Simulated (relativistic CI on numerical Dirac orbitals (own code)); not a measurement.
# Cm90+: sensitivity of the levels to the model

Base calculation: Dirac-Coulomb-Breit CI, orbitals from a KLI potential per configuration, model QED, unscaled Slater integrals.

CI space (outside the closed core 1s2): 2s2 2p2, 2s 2p3, 2p4, 2s2 2p 3s, 2s2 2p 3p, 2p3 3s, 2s2 2p 3d, 2p3 3p, 2p3 3d, 2s 2p2 3s, 2s 2p2 3p, 2s 2p2 3d, 2s2 2p 4s, 2s2 2p 4p, 2s2 2p 4d, 2s2 2p 4f, 2s2 3s2, 2s2 3s 3p, 2s2 3s 3d, 2s2 2p 5s, 2s2 3p2, 2s2 2p 5p, 2s2 2p 5d, 2s2 2p 5f, 2s2 2p 5g, 2s2 3p 3d, 2s 2p2 4s, 2s 2p2 4p, 2s 2p 3s2, 2s2 3d2, 2s 2p2 4d, 2s 2p2 4f, 2s 2p 3s 3p, 2s 2p 3s 3d, 2s 2p 3p2, 2s 2p 3p 3d. Levels of other configurations are missing.

Variants: (1) QED terms removed; (2) one mean potential for all configurations. Shifts of the energy above 2s2 2p2 3P_0, in eV, for the lowest level and the first level of each name with at least 55 % of one term (blank where a level changes its place among those of its configuration and J or its character, or is not in the variant):

| Level | Base | Δ(1) | Δ(2) |
| --- | --- | --- | --- |
| 2s2 2p2 3P_0 | 0.0 | 0.0 | 0.0 |
| 2s2 2p2 3P_1 | 4937.5 | +0.4 | +0.2 |
| 2s2 2p2 1D_2 | 4953.2 | +0.4 | +0.2 |
| 2s2 2p2 3P_2 | 9950.6 | +1.3 | +0.4 |
| 2s2 2p2 1S_0 | 10044.4 | +1.4 | +0.4 |
| 2s 2p3 3D°_3 | 10368.0 | +45.1 | +0.5 |
| 2s 2p3 3P°_0 | 10477.0 | +45.2 | +0.5 |
| 2s 2p3 1D°_2 | 10512.3 | +45.2 | +0.5 |
| 2s 2p3 3P°_1 | 10519.5 | +45.2 | +0.5 |
| 2p4 3P_2 | 11019.5 | +89.1 | +1.2 |
| 2p4 1S_0 | 11115.6 | +89.1 | +1.2 |
| 2p4 3P_1 | 15996.3 | +90.2 | +1.0 |
| 2p4 1D_2 | 16012.1 | +90.2 | +1.0 |
| 2s2 2p 3s 3P°_0 | 19783.9 | -4.4 | -1.9 |
| 2s2 2p 3s 3P°_1 | 19787.3 | -4.5 | -1.9 |
| 2s2 2p 3p 3D_1 | 19917.9 | +8.6 | -1.6 |
| 2s2 2p 3p 3P_0 | 20000.4 | +8.8 | -1.2 |
| 2s 2p2 3s 3P_0 | 20297.4 | +39.6 | -1.8 |
| 2p4 3P_0 | 21064.5 | +90.7 | +0.8 |
| 2s2 2p 3d 3F°_2 | 21499.3 | +11.7 | -1.9 |
| 2s2 2p 3s 3P°_2 | 24822.0 | -3.2 | -0.7 |
| 2s2 2p 3s 1P°_1 | 24835.5 | -3.2 | -0.8 |

At this charge energies of transitions that change n are usually good to better than 1 %, and those within a shell (Δn = 0) to a few per cent.

Ionisation energy from the two ground configurations alone: base 34577.5 eV; QED terms removed 34589.4 eV. The NIST ASD value (theoretical) is 34600 eV.

LS names give the leading component of a level, which can be under half, so a name can repeat, a term be missing and a line seem to break the LS rules.

Cost: 3 timed runs behind this took 1.4 to 5 s of wall time each, on one thread (processor not recorded).
